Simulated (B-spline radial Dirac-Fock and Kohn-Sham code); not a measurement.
Core and valence levels of Cm⁹⁴⁺

System: Cm⁹⁴⁺, configuration 1s2; nuclear rms radius 5.8153 fm (A = 247).

Input file task.json (cfg lists n, l and occupation; rrms is the nuclear radius in fm):

```json
{"items": [{
  "Z": 96,
  "q": 94,
  "cfg": [[1, 0, 2]],
  "A": 247,
  "rrms": 5.8153,
  "do": ["binding"]
}]}
```

Launch: `python xray_run.py task.json out`

Model: multi-electron Dirac-Fock with separately optimised hole states, Breit and Lamb-shift corrections added in first order. Program: an atomic code on a B-spline grid. The model has no electron correlation. Energies are counted from the vacuum level.

All terms are in eV, carry their sign (relaxation lowers the binding energy) and add up to the binding energy; ⟨r⟩ is the mean radius of the orbital in the initial state.

```csv
subshell,−ε (Koopmans),relaxation,Gaunt,retardation,self-energy,vacuum polarisation,binding energy,⟨r⟩ (bohr)
K (1s),143991.9,-2.65,-381.65,0.00,-416.30,110.65,143301.9,0.013
```

For the deepest level, K (1s), the Breit terms make up -0.266 % of the binding energy, QED -0.213 % and orbital relaxation -0.002 %.

Going to the tabulated ground configuration of the next ion removes an electron from K (1s), computed at 143301.9 eV. NIST lists 143311 ± 4 eV as the ionisation energy of this species (theoretical), +9.06 eV from the computed value.
